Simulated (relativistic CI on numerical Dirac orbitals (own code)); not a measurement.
**Inner-shell lines of Lr69+**

Method of calculation: Dirac-Coulomb-Breit CI, separate exchange-only KLI orbitals for each configuration, model QED (radiative potential, 1s self-energy scaled to tabulated hydrogen-like ionisation energies), unscaled Slater integrals (own radial code, finite nucleus).

CI space (outside the closed core 2s2 2p6 3s2 3p6 3d10): 1s2.4s2.4p4, 1s.4s2.4p5, 1s.4s2.4p4.5p, 1s2.4s.4p5, 1s.4s.4p6, 1s.4s.4p5.5p. Levels of other configurations are missing.

The table holds the strongest lines. The upper levels have an inner-shell vacancy. Auger decay, open to those above the ionisation limit, is not computed, and radiative decays to configurations outside the model are missing too. Absolute energies can be off by a few tenths of a per cent, so close lines can change order. LS names give the leading component, which can be well under half, for lower levels too. Brackets number the levels in order of energy.

```csv
λ (Å),Upper,Lower,A (s⁻¹),gA (s⁻¹)
0.0817054,1s.4s2.4p5 3P°_2 [10],1s2.4s2.4p4 1D_2 [4],1.81e+15,9.06e+15
0.081702,1s.4s2.4p5 1P°_1 [11],1s2.4s2.4p4 1D_2 [4],3.18e+15,9.55e+15
0.0817016,1s.4s2.4p5 3P°_2 [10],1s2.4s2.4p4 3P_1 [3],1.86e+15,9.32e+15
0.0813983,1s.4s2.4p5 1P°_1 [11],1s2.4s2.4p4 1S_0 [2],2.88e+15,8.65e+15
0.0813935,1s.4s2.4p5 3P°_2 [10],1s2.4s2.4p4 3P_2 [1],4.38e+15,2.19e+16
0.0813902,1s.4s2.4p5 1P°_1 [11],1s2.4s2.4p4 3P_2 [1],7.12e+15,2.14e+16
0.0813844,1s.4s2.4p5 3P°_1 [12],1s2.4s2.4p4 1D_2 [4],7.23e+15,2.17e+16
0.0813842,1s.4s.4p6 1S_0 [15],1s2.4s.4p5 1P°_1 [6],8.23e+15,8.23e+15
0.0813833,1s.4s.4p6 3S_1 [14],1s2.4s.4p5 3P°_2 [5],7.20e+15,2.16e+16
0.0813744,1s.4s2.4p5 3P°_0 [13],1s2.4s2.4p4 3P_1 [3],8.66e+15,8.66e+15
0.0804587,1s.4s2.4p4.5p 3D°_3 [16],1s2.4s2.4p4 3P_2 [1],1.08e+15,7.57e+15
0.0804559,1s.4s.4p5.5p 3D_3 [40],1s2.4s.4p5 3P°_2 [5],1.09e+15,7.62e+15
0.0804479,1s.4s2.4p4.5p 3D°_3 [35],1s2.4s2.4p4 1D_2 [4],1.09e+15,7.64e+15
0.0803123,1s.4s2.4p4.5p 3P°_2 [26],1s2.4s2.4p4 3P_2 [1],2.27e+15,1.14e+16
0.0803115,1s.4s2.4p4.5p 3D°_3 [27],1s2.4s2.4p4 3P_2 [1],2.03e+15,1.42e+16
0.0803112,1s.4s.4p5.5p 5P_3 [64],1s2.4s.4p5 3P°_2 [5],1.14e+15,7.98e+15
0.0803082,1s.4s.4p5.5p 3P_1 [65],1s2.4s.4p5 3P°_2 [5],2.52e+15,7.56e+15
0.0803052,1s.4s.4p5.5p 3D_3 [66],1s2.4s.4p5 3P°_2 [5],1.25e+15,8.72e+15
0.0803013,1s.4s2.4p4.5p 3D°_2 [53],1s2.4s2.4p4 3P_1 [3],1.83e+15,9.17e+15
0.0802969,1s.4s2.4p4.5p 3F°_3 [58],1s2.4s2.4p4 1D_2 [4],1.71e+15,1.20e+16
```

The run behind this needed 0.4 s on one thread (processor not recorded).
